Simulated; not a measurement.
Input (B3LYP-D3(BJ)/def2-TZVP):

Input:
```yaml
crystal:
  periodic: [false, false, false]
  atoms:
    - {symbol: B, position_ang: [0.13605242, -0.02802218, -0.06358597]}
    - {symbol: O, position_ang: [1.10645513, -0.29207104, -0.69407813]}
    - {symbol: Cl, position_ang: [-1.22636878, 0.34275633, 0.82160146]}
basis:
  gaussian:
    orbitals: def2-TZVP
hamiltonian:
  xc: b3lyp
  dispersion: d3bj
total_charge: 1
magnetization: {spin_polarized: true, initial_magnetization: 1}
relax: {f_tol: 0.002, max_steps: 150}
```

End of the output:

```
the calculation of the forces begins
reference -15237.64639966 eV, -559.9731767398 hartree; 15, 14 occupied and 84, 85 virtual orbitals, 583 factors
relax step   5: F+E_penalty+E_count = -15237.72929357 eV  Δ(F+E_penalty+E_count) = -1.402e-5 eV  max|allowed force component| = 1.379e-3 eV/Å  Δτ_max = 0.0006 Å  (84 SCF iters, accepted)
integrals: 0.02 GiB planned
583 factors; their error is unknown
mean field: 0.30 GiB planned
mean field evaluation 96: about -15237.6117 eV, gradient 2.4e-1 eV
mean field -15237.64622331 eV, -559.9731702592 hartree, gradient 3.1e-6 eV, S^2 0.761055; 2 other end points of the search recorded, 0 dependent functions left out
the calculation of the forces begins
reference -15237.64639966 eV, -559.9731767398 hartree; 15, 14 occupied and 84, 85 virtual orbitals, 583 factors
Total energy: -15237.72946992 eV, -559.9762295156 hartree
Atom 0 at     0.097239    -0.017451    -0.038370 Å, force    -0.000342     0.000130     0.000218 eV/Å
Atom 1 at     1.146582    -0.302995    -0.720149 Å, force    -0.001037     0.000262     0.000676 eV/Å
Atom 2 at    -1.227683     0.343110     0.822456 Å, force     0.001379    -0.000391    -0.000894 eV/Å
Dipole moment:    -0.085559     0.023275     0.055590 e Å
```
